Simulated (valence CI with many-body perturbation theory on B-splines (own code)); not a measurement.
Values are calculated unless marked as measured or tabulated.
Fr LVI: what the settings do

Level of theory: relativistic CI+MBPT: four valence electrons over a frozen Dirac-Fock core [Ar] 3d10, a basis of 6 s, 6 p, 5 d, 3 f, 1 g functions for each j, with the one-electron correlation potential Σ1 (screened to all orders), the two-electron term Σ2, the three-electron term Σ3, Breit, model QED; selected single and double excitations, second order for the rest, scaled by the run's own slope (own B-spline code, finite nucleus).

No measured spectrum was set against this ion. As an estimate, large intervals hold to a few tenths of a per cent, small ones and those within an open d or f shell to about a per cent.

The reference run has the lowest level (4s^2 4p1/2^2) J=0 and an ionisation energy of 3558.41 eV. Its largest variational space holds 9618 state functions.

Levels are named by their leading jj configuration (3d3/2^4 stands for four electrons in 3d with j = 3/2), which in mixed levels can hold well under half, so a name can repeat and another be missing.

```
                 Level  Reference (cm⁻¹)  Shift (cm⁻¹)
(4s^2 4p1/2 4p3/2) J=1           1808060           +22
(4s^2 4p1/2 4p3/2) J=2           1851480          +416
(4s 4p1/2^2 4p3/2) J=2           2870270          +571
(4s 4p1/2^2 4p3/2) J=1           3018530          +395
(4s^2 4p1/2 4d3/2) J=2           3418200          +740
(4s^2 4p1/2 4d3/2) J=1           3611560          +568
    (4s^2 4p3/2^2) J=2           3692990           -18
    (4s^2 4p3/2^2) J=0           3786690          -616
(4s^2 4p1/2 4d5/2) J=2           3900720          +725
(4s^2 4p1/2 4d5/2) J=3           3910310          +347
(4s 4p1/2^2 4d3/2) J=1           4492690          +373
(4s 4p1/2^2 4d3/2) J=2           4532120          +867
```

The ionisation energy moves by -0.33 eV.

Question: Which of these changes was made?
A. Breit term on → off; QED terms on → off
B. lowest core n in screening and Σ2 1 → 3
C. size limit of the variational space 10000 → 1500; shift of the energy in Σ1 (hartree) 0 → -29.008; second order for the rest on → off

Answer: C. size limit of the variational space 10000 → 1500; shift of the energy in Σ1 (hartree) 0 → -29.008; second order for the rest on → off.

Timing: 4 timed runs behind this took 19 to 25 s of wall time each, on one thread of Arm Neoverse V2. The hosts were shared with other jobs.
